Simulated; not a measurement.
Reactions of C₂H₄OSi (`OC#C[SiH3]`).

Isolated molecules relaxed with PBE0-D4/def2-TZVP; ΔE leaves out vibrations. CCSD(T)/CBS adds triple-zeta CCSD(T) − MP2 to the extrapolated MP2 energy (def2 sets, frozen cores). This one scheme is used for every species. Functionals use def2-TZVPP. B3LYP here is the variant with VWN-RPA as its local correlation; programs differ in this. Elements past krypton have def2 core potentials. For As, Br, Ge, In outer-core shells are correlated without core-valence functions, which leaves a few kJ/mol of doubt a bond. Scalar relativity is left out up to krypton. Each species was taken in one conformer, which may not be the lowest.

```
                                                                   reaction  MP2/CBS(def2) (kJ/mol)  B3LYP-D4 (kJ/mol)  r2SCAN-D4 (kJ/mol)  CCSD(T)/CBS(def2) (kJ/mol)
                      `OC#C[SiH3]` + `CC(Cl)Br` → `[SiH3]C(Cl)Br` + `CC#CO`                      55                 50                  56                          53
`OC#C[SiH3]` + `[GeH3][C]#[C][GeH3]` → `[SiH3]C#[C][GeH3]` + `OC#[C][GeH3]`                       4                  4                   4                           3
                                 `OC#C[SiH3]` + CH₃OH → `COC#C[SiH3]` + H₂O                     -24                -19                 -17                         -21
   `OC#C[SiH3]` + `C[O][In]([OH])[OH]` → `C[O][In]([OH])[O][SiH3]` + `C#CO`                     -56                -56                 -50                         -58
                `OC#C[SiH3]` + `O=CO[SiH3]` → `O=C([SiH3])O[SiH3]` + `C#CO`                      64                 58                  63                          59
                          `OC#C[SiH3]` + `O[Si]S` → `[SiH3]O[Si]S` + `C#CO`                     -55                -57                 -49                         -56
   `OC#C[SiH3]` + `[CH3][Al]([F])[SH]` → `[CH3][Al]([F])[S][SiH3]` + `C#CO`                     -19                -14                 -13                         -17
                      `OC#C[SiH3]` + `CC[AsH]C` → `C[AsH]C[SiH3]` + `CC#CO`                      26                 23                  26                          26
         `OC#C[SiH3]` + `[SiH3][AlH][SH]` → `[SiH3][AlH][S][SiH3]` + `C#CO`                     -20                -15                 -14                         -18
```

Largest T1 diagnostic: 0.017, for `C[O][In]([OH])[OH]`.

Wall times of runs on species here (3 to 13 atoms): PBE0-D4/def2-TZVPP single point (23 runs), 0.2 to 12 s each on 2 to 4 threads; r2SCAN-D4/def2-TZVPP single point (23 runs), 0.45 to 15 s each on 2 to 4 threads; PBE0-D4/def2-TZVP relaxation (23 runs), 0.8 s to 1.9 min each on 2 to 4 threads, plus one NVIDIA H100 GPU for 2 of the runs; PBE0-D4/def2-TZVP vibrational analysis (18 runs), 0.8 s to 3.7 min each on 2 to 4 threads. They ran on various AMD EPYC, Arm Neoverse and Intel Xeon processors (where recorded). Some hosts and some GPUs were shared with other jobs. The program was a development build.
